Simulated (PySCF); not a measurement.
PySCF input file for Si(F)(OH)(SeH)2 (FH₃OSe₂Si), SMILES O[Si](F)([SeH])[SeH], PBE/def2-TZVP. Geometry: ωB97X-D3(BJ)/def2-SVP. One conformer was computed; it need not be the lowest.

```python
import numpy as np
from pyscf import gto, scf, dft, lo
from pyscf.data import radii
from pyscf.prop.polarizability import rks as pol

mol = gto.M(
    atom='''
    O    -0.65541502   -0.74300678    1.91517577
    Si   -0.54471052   -0.29681857    0.33216589
    F    -1.95482897   -0.63708106   -0.39827262
    Se    1.18844397   -1.41255173   -0.53492609
    Se   -0.30871646    1.90693978   -0.04914447
    H    -1.38741607   -0.37023967    2.42100328
    H     0.97799822   -2.55103999    0.36671331
    H     0.96141055    1.94533011    0.68340709
    ''',
    basis='def2-TZVP',
    charge=0,
    spin=0,
    max_memory=1600,
    verbose=4,
)
mf = dft.RKS(mol, xc='pbe').density_fit(auxbasis='def2-universal-jkfit')
mf.grids.level = 3
mf.conv_tol = 1e-10
mf.max_cycle = 100
mf.kernel()
mf.analyze()

# [left out here: the lines that compute and print the populations, bond orders and multipoles]
```

Output:

```
[...]
MO #142 energy= 1.7720210366133    occ= 0
MO #143 energy= 1.84298179556811   occ= 0
MO #144 energy= 1.84742384476432   occ= 0
MO #145 energy= 1.86742113281821   occ= 0
MO #146 energy= 1.89503339558971   occ= 0
MO #147 energy= 1.93954521933349   occ= 0
MO #148 energy= 1.94610399389917   occ= 0
MO #149 energy= 1.98992212208818   occ= 0
MO #150 energy= 2.04460408145937   occ= 0
MO #151 energy= 2.05804244706071   occ= 0
MO #152 energy= 2.09670644792774   occ= 0
MO #153 energy= 2.15323340926734   occ= 0
MO #154 energy= 2.21955715681805   occ= 0
MO #155 energy= 2.29252211172389   occ= 0
MO #156 energy= 2.29955409844047   occ= 0
MO #157 energy= 2.36003113961643   occ= 0
MO #158 energy= 2.40971622609665   occ= 0
MO #159 energy= 2.43439982813717   occ= 0
MO #160 energy= 2.50322391935449   occ= 0
MO #161 energy= 2.61317291214678   occ= 0
MO #162 energy= 2.65242502293094   occ= 0
MO #163 energy= 2.73099676111593   occ= 0
MO #164 energy= 2.74894985137093   occ= 0
MO #165 energy= 2.81768014298385   occ= 0
MO #166 energy= 3.21648930241659   occ= 0
MO #167 energy= 3.22054037517051   occ= 0
MO #168 energy= 3.23601561023782   occ= 0
MO #169 energy= 3.35770147011232   occ= 0
MO #170 energy= 3.36616294457327   occ= 0
MO #171 energy= 3.42651020330992   occ= 0
MO #172 energy= 3.43613253784575   occ= 0
MO #173 energy= 3.45523360512389   occ= 0
MO #174 energy= 3.4696783114559    occ= 0
MO #175 energy= 3.4770092195582    occ= 0
MO #176 energy= 3.50098539012751   occ= 0
MO #177 energy= 3.56385605312544   occ= 0
MO #178 energy= 3.68806744264687   occ= 0
MO #179 energy= 3.7285983667034    occ= 0
MO #180 energy= 3.74871283422394   occ= 0
MO #181 energy= 3.93366902161277   occ= 0
MO #182 energy= 5.00769414151582   occ= 0
MO #183 energy= 5.01005457071541   occ= 0
MO #184 energy= 5.05913964069502   occ= 0
MO #185 energy= 5.06845356598097   occ= 0
MO #186 energy= 5.27037540399704   occ= 0
MO #187 energy= 5.31407947590108   occ= 0
MO #188 energy= 6.0256061083544    occ= 0
MO #189 energy= 6.10982195076217   occ= 0
MO #190 energy= 6.17137158159593   occ= 0
MO #191 energy= 6.23977251889934   occ= 0
MO #192 energy= 6.33837692926492   occ= 0
MO #193 energy= 6.40025340860092   occ= 0
MO #194 energy= 6.414808523895     occ= 0
MO #195 energy= 6.5172179816249    occ= 0
MO #196 energy= 6.53436722599451   occ= 0
MO #197 energy= 6.66408739581618   occ= 0
MO #198 energy= 6.72567967784014   occ= 0
MO #199 energy= 6.72900187240603   occ= 0
MO #200 energy= 6.73929479323049   occ= 0
MO #201 energy= 6.756584086547     occ= 0
MO #202 energy= 6.79229730487971   occ= 0
MO #203 energy= 6.8235820192999    occ= 0
MO #204 energy= 6.89100791362821   occ= 0
MO #205 energy= 7.08318846244076   occ= 0
MO #206 energy= 8.1676141402768    occ= 0
MO #207 energy= 8.17445749729068   occ= 0
MO #208 energy= 8.41500803897433   occ= 0
MO #209 energy= 8.42888521853752   occ= 0
MO #210 energy= 8.58035991780111   occ= 0
MO #211 energy= 11.0752456197838   occ= 0
MO #212 energy= 43.0697658477334   occ= 0
MO #213 energy= 56.4431258983315   occ= 0
 ** Mulliken pop on meta-lowdin orthogonal AOs  **
 ** Mulliken pop  **
pop of  0 O 1s            1.99993
pop of  0 O 2s            1.64516
pop of  0 O 3s            0.00356
pop of  0 O 4s            0.00123
pop of  0 O 5s            0.00014
pop of  0 O 2px           1.65689
pop of  0 O 2py           1.80499
pop of  0 O 2pz           1.57647
pop of  0 O 3px           0.00393
pop of  0 O 3py           0.00511
pop of  0 O 3pz           0.00425
pop of  0 O 4px           0.00036
pop of  0 O 4py           0.00044
pop of  0 O 4pz           0.00138
pop of  0 O 3dxy          0.00298
pop of  0 O 3dyz          0.00238
pop of  0 O 3dz^2         0.00318
pop of  0 O 3dxz          0.00213
pop of  0 O 3dx2-y2       0.00197
pop of  0 O 4dxy          0.00028
pop of  0 O 4dyz          0.00036
pop of  0 O 4dz^2         0.00051
pop of  0 O 4dxz          0.00024
pop of  0 O 4dx2-y2       0.00016
pop of  0 O 4f-3          0.00015
pop of  0 O 4f-2          0.00020
pop of  0 O 4f-1          0.00017
pop of  0 O 4f+0          0.00035
pop of  0 O 4f+1          0.00017
pop of  0 O 4f+2          0.00017
pop of  0 O 4f+3          0.00004
pop of  1 Si 1s           1.99998
pop of  1 Si 2s           1.99960
pop of  1 Si 3s           0.91622
pop of  1 Si 4s           0.00828
pop of  1 Si 5s           0.00050
pop of  1 Si 2px          1.99980
pop of  1 Si 2py          1.99980
pop of  1 Si 2pz          1.99981
pop of  1 Si 3px          0.58200
pop of  1 Si 3py          0.69376
pop of  1 Si 3pz          0.56085
pop of  1 Si 4px          0.01351
pop of  1 Si 4py          0.01437
pop of  1 Si 4pz          0.01029
pop of  1 Si 5px          0.00168
pop of  1 Si 5py          0.00047
pop of  1 Si 5pz          0.00264
pop of  1 Si 6px          0.00014
pop of  1 Si 6py          0.00006
pop of  1 Si 6pz          0.00025
pop of  1 Si 3dxy         0.01529
pop of  1 Si 3dyz         0.01785
pop of  1 Si 3dz^2        0.01553
pop of  1 Si 3dxz         0.01573
pop of  1 Si 3dx2-y2      0.01674
pop of  1 Si 4dxy         0.00249
pop of  1 Si 4dyz         0.00270
pop of  1 Si 4dz^2        0.00387
pop of  1 Si 4dxz         0.00386
pop of  1 Si 4dx2-y2      0.00408
pop of  1 Si 4f-3         0.00142
pop of  1 Si 4f-2         0.00052
pop of  1 Si 4f-1         0.00089
pop of  1 Si 4f+0         0.00139
pop of  1 Si 4f+1         0.00182
pop of  1 Si 4f+2         0.00053
pop of  1 Si 4f+3         0.00107
pop of  2 F 1s            1.99995
pop of  2 F 2s            1.85417
pop of  2 F 3s            0.00333
pop of  2 F 4s            0.00049
pop of  2 F 5s            0.00008
pop of  2 F 2px           1.80567
pop of  2 F 2py           1.91201
pop of  2 F 2pz           1.88899
pop of  2 F 3px           0.00115
pop of  2 F 3py           0.00308
pop of  2 F 3pz           0.00205
pop of  2 F 4px           0.00095
pop of  2 F 4py           0.00016
pop of  2 F 4pz           0.00041
pop of  2 F 3dxy          0.00168
pop of  2 F 3dyz          0.00057
pop of  2 F 3dz^2         0.00113
pop of  2 F 3dxz          0.00266
pop of  2 F 3dx2-y2       0.00222
pop of  2 F 4dxy          0.00030
pop of  2 F 4dyz          0.00011
pop of  2 F 4dz^2         0.00021
pop of  2 F 4dxz          0.00049
pop of  2 F 4dx2-y2       0.00041
pop of  2 F 4f-3          0.00005
pop of  2 F 4f-2          0.00004
pop of  2 F 4f-1          0.00000
pop of  2 F 4f+0          0.00004
pop of  2 F 4f+1          0.00005
pop of  2 F 4f+2          0.00007
pop of  2 F 4f+3          0.00005
pop of  3 Se 1s           1.99997
pop of  3 Se 2s           1.99959
pop of  3 Se 3s           1.99861
pop of  3 Se 4s           1.76097
pop of  3 Se 5s           0.00248
pop of  3 Se 6s           0.00168
pop of  3 Se 2px          1.99998
pop of  3 Se 2py          1.99998
pop of  3 Se 2pz          1.99998
pop of  3 Se 3px          1.99977
pop of  3 Se 3py          1.99974
pop of  3 Se 3pz          1.99977
pop of  3 Se 4px          1.56505
pop of  3 Se 4py          1.23325
pop of  3 Se 4pz          1.59419
pop of  3 Se 5px          0.00321
pop of  3 Se 5py          0.00998
pop of  3 Se 5pz          0.00333
pop of  3 Se 6px          0.00058
pop of  3 Se 6py          0.00055
pop of  3 Se 6pz          0.00044
pop of  3 Se 3dxy         1.99974
pop of  3 Se 3dyz         1.99971
pop of  3 Se 3dz^2        1.99977
pop of  3 Se 3dxz         1.99977
pop of  3 Se 3dx2-y2      1.99973
pop of  3 Se 4dxy         0.00425
pop of  3 Se 4dyz         0.00584
pop of  3 Se 4dz^2        0.00423
pop of  3 Se 4dxz         0.00772
pop of  3 Se 4dx2-y2      0.00450
pop of  3 Se 5dxy         0.00025
pop of  3 Se 5dyz         0.00041
pop of  3 Se 5dz^2        0.00045
pop of  3 Se 5dxz         0.00069
pop of  3 Se 5dx2-y2      0.00087
pop of  3 Se 6dxy         0.00007
pop of  3 Se 6dyz         0.00003
pop of  3 Se 6dz^2        0.00004
pop of  3 Se 6dxz         0.00009
pop of  3 Se 6dx2-y2      0.00006
pop of  3 Se 4f-3         0.00077
pop of  3 Se 4f-2         0.00056
pop of  3 Se 4f-1         0.00024
pop of  3 Se 4f+0         0.00061
pop of  3 Se 4f+1         0.00038
pop of  3 Se 4f+2         0.00033
pop of  3 Se 4f+3         0.00026
pop of  4 Se 1s           1.99997
pop of  4 Se 2s           1.99959
pop of  4 Se 3s           1.99861
pop of  4 Se 4s           1.76191
pop of  4 Se 5s           0.00236
pop of  4 Se 6s           0.00167
pop of  4 Se 2px          1.99998
pop of  4 Se 2py          1.99998
pop of  4 Se 2pz          1.99998
pop of  4 Se 3px          1.99975
pop of  4 Se 3py          1.99975
pop of  4 Se 3pz          1.99978
pop of  4 Se 4px          1.32620
pop of  4 Se 4py          1.37873
pop of  4 Se 4pz          1.70500
pop of  4 Se 5px          0.00902
pop of  4 Se 5py          0.00527
pop of  4 Se 5pz          0.00305
pop of  4 Se 6px          0.00045
pop of  4 Se 6py          0.00071
pop of  4 Se 6pz          0.00038
pop of  4 Se 3dxy         1.99974
pop of  4 Se 3dyz         1.99977
pop of  4 Se 3dz^2        1.99978
pop of  4 Se 3dxz         1.99974
pop of  4 Se 3dx2-y2      1.99970
pop of  4 Se 4dxy         0.00366
pop of  4 Se 4dyz         0.00507
pop of  4 Se 4dz^2        0.00465
pop of  4 Se 4dxz         0.00520
pop of  4 Se 4dx2-y2      0.00808
pop of  4 Se 5dxy         0.00083
pop of  4 Se 5dyz         0.00071
pop of  4 Se 5dz^2        0.00046
pop of  4 Se 5dxz         0.00024
pop of  4 Se 5dx2-y2      0.00045
pop of  4 Se 6dxy         0.00004
pop of  4 Se 6dyz         0.00005
pop of  4 Se 6dz^2        0.00005
pop of  4 Se 6dxz         0.00003
pop of  4 Se 6dx2-y2      0.00010
pop of  4 Se 4f-3         0.00056
pop of  4 Se 4f-2         0.00018
pop of  4 Se 4f-1         0.00057
pop of  4 Se 4f+0         0.00064
pop of  4 Se 4f+1         0.00031
pop of  4 Se 4f+2         0.00038
pop of  4 Se 4f+3         0.00031
pop of  5 H 1s            0.62466
pop of  5 H 2s            0.00694
pop of  5 H 3s            0.00629
pop of  5 H 2px           0.00111
pop of  5 H 2py           0.00140
pop of  5 H 2pz           0.00102
pop of  6 H 1s            0.89568
pop of  6 H 2s            0.00753
pop of  6 H 3s            0.00104
pop of  6 H 2px           0.00064
pop of  6 H 2py           0.00218
pop of  6 H 2pz           0.00180
pop of  7 H 1s            0.89748
pop of  7 H 2s            0.00695
pop of  7 H 3s            0.00101
pop of  7 H 2px           0.00281
pop of  7 H 2py           0.00042
pop of  7 H 2pz           0.00148
 [note: PySCF takes these on meta-Lowdin orbitals]
 ** Mulliken atomic charges  **
charge of    0O =     -0.71928
charge of    1Si =      1.09022
charge of    2F =     -0.48257
charge of    3Se =     -0.20448
charge of    4Se =     -0.22344
charge of    5H =      0.35858
charge of    6H =      0.09113
charge of    7H =      0.08985
Dipole moment(X, Y, Z, Debye):  0.22695,  0.31308,  1.59559
Mulliken charges [-0.4474  0.5468 -0.2633 -0.2061 -0.2246  0.3189  0.1372  0.1385] spin [0. 0. 0. 0. 0. 0. 0. 0.]
lowdin charges [-0.0831 -0.5523  0.0232  0.1592  0.1421  0.1826  0.0643  0.064 ] spin [0. 0. 0. 0. 0. 0. 0. 0.]
meta_lowdin charges [-0.7193  1.0902 -0.4826 -0.2045 -0.2234  0.3586  0.0911  0.0899] spin [0. 0. 0. 0. 0. 0. 0. 0.]
IAO charges [-0.767   1.1908 -0.5177 -0.2114 -0.2316  0.3763  0.0812  0.0794] spin [0. 0. 0. 0. 0. 0. 0. 0.]
bond order O1-Si2: Mayer 1.270, Wiberg (Lowdin) 1.711
bond order Si2-F3: Mayer 1.141, Wiberg (Lowdin) 1.701
bond order Si2-Se4: Mayer 1.191, Wiberg (Lowdin) 1.634
bond order Si2-Se5: Mayer 1.153, Wiberg (Lowdin) 1.608
bond order Se4-Se5: Mayer 0.050, Wiberg (Lowdin) 0.118
bond order O1-H6: Mayer 0.869, Wiberg (Lowdin) 1.005
bond order Si2-H6: Mayer 0.032, Wiberg (Lowdin) 0.111
bond order Se4-H7: Mayer 0.936, Wiberg (Lowdin) 0.995
bond order Se5-H8: Mayer 0.939, Wiberg (Lowdin) 1.001
dipole / D [0.227  0.3131 1.5956] traceless quadrupole (Buckingham) / D A [[-1.3279 -0.5255 -5.1027]
 [-0.5255  1.0357  0.1177]
 [-5.1027  0.1177  0.2922]]
ESP charges [-0.5826  0.3144 -0.1603 -0.1866 -0.1352  0.4325  0.1865  0.1314]
Isotropic polarizability 80.8387733947
Polarizability anisotropy 25.8410380439
 [note: PySCF takes this from the diagonal elements only, so it depends on the axes; the rotation-invariant anisotropy is larger, as it also counts the off-diagonal elements (xy -9.66, xz -6.47, yz 0.39 bohr^3)]
```

Self-consistency was reached.
